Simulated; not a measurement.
Mulliken charges of `C[O][Mo](=[S])(=[S])[Cl]` from B3LYP/def2-TZVPP (PBE0-D4/def2-TZVP geometry).

| atom | x (Å) | y (Å) | z (Å) | charge (e) |
| --- | --- | --- | --- | --- |
| C1 | 0.989 | -0.538 | 1.156 | -0.083 |
| O2 | -0.244 | -0.372 | 0.500 | -0.461 |
| Mo3 | -0.950 | 0.419 | -0.982 | 1.062 |
| S4 | -1.880 | -1.036 | -2.174 | -0.304 |
| S5 | 0.619 | 1.276 | -2.073 | -0.284 |
| Cl6 | -2.435 | 2.009 | -0.422 | -0.280 |
| H7 | 1.755 | 0.095 | 0.700 | 0.108 |
| H8 | 1.286 | -1.588 | 1.090 | 0.120 |
| H9 | 0.861 | -0.265 | 2.205 | 0.121 |

Problem. By hand: the dipole of these point charges (1 e Å = 4.8032 D).

Solution. Σ q r = (0.547, -0.161, 0.472) e Å, of length 0.740 e Å = 3.55 D.

Problem. How does the dipole of the full density compare? (Best estimate.)

Solution. Computed: (0.448, -0.153, 0.492) e Å, 3.28 D; the point charges give 1.08 times that, at 7° from its direction.

Point charges leave out the atoms' own dipoles, such as those of lone pairs, and Mulliken's split depends on the basis, so the close match here is no proof of good charges.

B3LYP here is the variant with VWN-RPA as its local correlation; programs differ in this.

Wall times of runs on this molecule (9 atoms): PBE0-D4/def2-TZVPP single point, 2.5 s; PBE0-D4/def2-TZVP relaxation, 91 s; PBE0-D4/def2-TZVP vibrational analysis, 1.8 min. They ran on 4 threads of AMD EPYC 9R45. The hosts were shared, and the program was a development build.
